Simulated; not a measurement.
(Me2In-mu-NHMe)2 (C₆H₂₀In₂N₂). Charge 0, multiplicity 1. Geometry PBE-D4/def2-SVP, basis def2-TZVP.

```json
{"run": "A", "HOMO (eV)": "-5.96", "LUMO (eV)": "-0.19"}
{"run": "B", "HOMO (eV)": "-5.29", "LUMO (eV)": "-0.86"}
{"run": "C", "HOMO (eV)": "-5.51", "LUMO (eV)": "-0.45"}
{"run": "D", "HOMO (eV)": "-5.44", "LUMO (eV)": "-1.04"}
{"run": "E", "HOMO (eV)": "-6.49", "LUMO (eV)": "-0.09"}
{"run": "F", "HOMO (eV)": "-9.12", "LUMO (eV)": "1.77"}
```

In the def2 sets In takes a core potential; there is no spin–orbit coupling. LC-ωPBE has ω = 0.4 bohr⁻¹. Single mean-field runs in def2-TZVP are fitted with def2-universal-jkfit.

Question: The runs used LC-ωPBE, LDA (SPW92), PBE, PBE0, r2SCAN, r2SCANh. Estimate which is which.

Answer: A r2SCANh (10 % exact exchange); B PBE (0 % exact exchange); C r2SCAN (0 % exact exchange); D LDA (SPW92) (0 % exact exchange); E PBE0 (25 % exact exchange); F LC-ωPBE (range-separated). Exact exchange lowers occupied and raises empty levels; among semilocal functionals meta-GGAs tend to open the gap a little, and such runs are hard to tell apart. The gap grows from 4.40 eV (LDA (SPW92)) to 10.88 eV (LC-ωPBE).

Timing: 6 timed runs behind this (inputs of 30 atoms) took 15 to 22 s of wall time each (median 18 s), on one NVIDIA H100 GPU, with 2 threads of AMD EPYC 7R13. The hosts and some GPUs were shared with other jobs. The program was a development build.
